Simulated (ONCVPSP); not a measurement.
## Cutoff test, curium, ONCV

curium, optimised norm-conserving Vanderbilt (ONCV), made with ONCVPSP 4.0.1 (PBEsol, fully relativistic). Core [Xe] 4f14, reference 5d10 5f8 6s2 6p6 7s2. Waves: 6s+7s: rc 2.20 bohr, ncon 4, nbas 8, qcut 6.9 1/bohr, 2 projectors; 6p: rc 1.70 bohr, ncon 5, nbas 9, qcut 4.7 1/bohr, 2 projectors, debl 0.45 Ha; 5d: rc 1.05 bohr, ncon 4, nbas 9, qcut 16.9 1/bohr, 2 projectors, debl 0.7 Ha; 5f: rc 1.25 bohr, ncon 5, nbas 9, qcut 13.8 1/bohr, 2 projectors, debl 3.2 Ha. Local part: polynomial inside 1.00 bohr (lpopt 5, dvloc0 0 Ha). Core correction: Teter function fitted to the true core (icmod 2), fcfact 0.25.

Open shells are filled in proportion to 2j + 1.

In the p channel the program set the typed energies aside and used -0.762, 0.250 Ha (j = l + 1/2; the other j can differ). In the d channel the program set the typed energies aside and used -4.091, 0.250 Ha (j = l + 1/2; the other j can differ).

Problem. For each optimised wave give the share of its norm inside rc, the residual kinetic energy above qcut (Ha) and the cutoffs (Ha) for errors of 10, 1, 0.1 and 0.01 mHa per electron.

Solution.

```json
{"wave": "6s", "norm inside rc": "0.958", "residual KE": "3.2e-08", "10 mHa": "10.8", "1 mHa": "14.1", "0.1 mHa": "16.8", "0.01 mHa": "19.1"}
{"wave": "7s", "norm inside rc": "0.064", "residual KE": "2.1e-08", "10 mHa": "8.3", "1 mHa": "12.7", "0.1 mHa": "16.0", "0.01 mHa": "18.7"}
{"wave": "6p j=3/2", "norm inside rc": "0.484", "residual KE": "7.0e-03", "10 mHa": "10.4", "1 mHa": "36.0", "0.1 mHa": "78.5", "0.01 mHa": "90.7"}
{"wave": "p projector 2 j=3/2", "norm inside rc": "0.091", "residual KE": "2.8e-03", "10 mHa": "7.9", "1 mHa": "20.4", "0.1 mHa": "98.4", "0.01 mHa": "116.3"}
{"wave": "6p j=1/2", "norm inside rc": "0.680", "residual KE": "1.5e-02", "10 mHa": "13.1", "1 mHa": "74.6", "0.1 mHa": "90.0", "0.01 mHa": "99.6"}
{"wave": "p projector 2 j=1/2", "norm inside rc": "0.076", "residual KE": "4.2e-03", "10 mHa": "5.8", "1 mHa": "17.6", "0.1 mHa": "60.9", "0.01 mHa": "109.9"}
{"wave": "5d j=5/2", "norm inside rc": "0.810", "residual KE": "2.5e-08", "10 mHa": "41.4", "1 mHa": "82.4", "0.1 mHa": "100.5", "0.01 mHa": "113.7"}
{"wave": "d projector 2 j=5/2", "norm inside rc": "0.049", "residual KE": "3.4e-09", "10 mHa": "34.3", "1 mHa": "62.3", "0.1 mHa": "90.3", "0.01 mHa": "107.3"}
{"wave": "5d j=3/2", "norm inside rc": "0.839", "residual KE": "2.6e-08", "10 mHa": "42.7", "1 mHa": "79.4", "0.1 mHa": "99.5", "0.01 mHa": "113.2"}
{"wave": "d projector 2 j=3/2", "norm inside rc": "0.049", "residual KE": "6.2e-09", "10 mHa": "37.2", "1 mHa": "48.6", "0.1 mHa": "90.3", "0.01 mHa": "108.4"}
{"wave": "5f j=7/2", "norm inside rc": "0.552", "residual KE": "3.2e-06", "10 mHa": "57.0", "1 mHa": "70.1", "0.1 mHa": "80.5", "0.01 mHa": "89.5"}
{"wave": "f projector 2 j=7/2", "norm inside rc": "0.068", "residual KE": "4.5e-06", "10 mHa": "53.8", "1 mHa": "69.2", "0.1 mHa": "81.5", "0.01 mHa": "91.7"}
{"wave": "5f j=5/2", "norm inside rc": "0.583", "residual KE": "2.1e-06", "10 mHa": "58.3", "1 mHa": "71.2", "0.1 mHa": "81.3", "0.01 mHa": "89.3"}
{"wave": "f projector 2 j=5/2", "norm inside rc": "0.067", "residual KE": "5.0e-06", "10 mHa": "54.9", "1 mHa": "70.1", "0.1 mHa": "82.2", "0.01 mHa": "92.3"}
```

The occupied waves need 82 Ha and 101 Ha for 1 and 0.1 mHa. Note: ghosts flagged at negative energy: s at -421.5 eV, p3/2 at -116.0 eV, p1/2 at -46.7 eV; no localised positive-energy state flagged. A true bound ghost makes a file unfit for plane-wave use. 3 of 4 tests not solved or not reliable.

Time and hardware: the ONCVPSP run behind this took 14 s of wall time on one thread (processor not recorded).
